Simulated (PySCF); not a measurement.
Geometry:
```tsv
atom	x (Å)	y (Å)	z (Å)
In1	0.107	-0.176	-0.681
O2	-0.009	-0.209	1.750
C3	1.087	-0.370	2.614
C4	-1.261	-0.282	2.381
H5	2.000	-0.298	2.010
H6	1.058	-1.354	3.114
H7	1.098	0.423	3.383
H8	-1.412	-1.268	2.855
H9	-1.362	0.506	3.149
H10	-2.031	-0.133	1.613
C11	2.302	-0.111	-0.778
C12	2.839	0.077	-2.194
H13	2.701	-1.043	-0.342
H14	2.651	0.712	-0.130
H15	3.942	0.127	-2.229
H16	2.541	-0.751	-2.860
H17	2.466	1.006	-2.657
C18	-0.983	1.729	-0.764
C19	-0.337	2.817	0.085
H20	-2.029	1.558	-0.455
H21	-1.037	2.046	-1.820
H22	-0.887	3.775	0.051
H23	-0.273	2.523	1.146
H24	0.695	3.030	-0.240
C25	-0.963	-2.071	-0.968
C26	-2.470	-1.946	-1.150
H27	-0.725	-2.705	-0.095
H28	-0.510	-2.585	-1.833
H29	-2.970	-2.923	-1.282
H30	-2.956	-1.461	-0.286
H31	-2.730	-1.334	-2.030
```

Geometry: PBE0-D3(BJ)/def2-SVP; GIAO absolute shieldings from PySCF 2.14.0 with density-fitted response routines, gas phase, scalar relativity only through the core potential, averaged over equivalent atoms.

At wB97X-D/pcSseg-1 (def2-TZVP on In) (308 basis functions):
```
                              atoms  σ (ppm)
                                 O2    336.6
                              C3/C4    123.8
                        C12/C19/C26    170.7
                        C11/C18/C25    182.4
                 H5/H6/H7/H8/H9/H10    28.11
H15/H16/H17/H22/H23/H24/H29/H30/H31    30.19
            H13/H14/H20/H21/H27/H28    31.01
```

What do these become at PBE0/pcSseg-1 (def2-TZVP on In)?

## Answers


```json
{"atoms": "O2", "σ at PBE0/pcSseg-1 (def2-TZVP on In)": "332.7", "change": "-3.9"}
{"atoms": "C3/C4", "σ at PBE0/pcSseg-1 (def2-TZVP on In)": "123.8", "change": "+0.0"}
{"atoms": "C12/C19/C26", "σ at PBE0/pcSseg-1 (def2-TZVP on In)": "170.5", "change": "-0.2"}
{"atoms": "C11/C18/C25", "σ at PBE0/pcSseg-1 (def2-TZVP on In)": "180.4", "change": "-2.0"}
{"atoms": "H5/H6/H7/H8/H9/H10", "σ at PBE0/pcSseg-1 (def2-TZVP on In)": "28.01", "change": "-0.10"}
{"atoms": "H15/H16/H17/H22/H23/H24/H29/H30/H31", "σ at PBE0/pcSseg-1 (def2-TZVP on In)": "30.05", "change": "-0.14"}
{"atoms": "H13/H14/H20/H21/H27/H28", "σ at PBE0/pcSseg-1 (def2-TZVP on In)": "30.82", "change": "-0.19"}
```

The largest change is at O2 (oxygen bonded to 2 C, In). Cost: 308 basis functions. The order of the carbon signals is the same at both levels.

In is described by an effective core potential, so it has no shielding of its own here; spin–orbit effects on the atoms bonded to it, which can be large, are absent, and the values of these neighbours are rough.

Wall-clock times with 31 atoms in the input: PBE0/pcSseg-1 In:def2-TZVP NMR shielding, 2.4 min; wB97X-D/pcSseg-1 In:def2-TZVP NMR shielding, 2.5 min. They ran on 2 threads of Intel Xeon Platinum 8259CL. Each time covers all that its run computed. The hosts were shared with other jobs, which can slow a run.
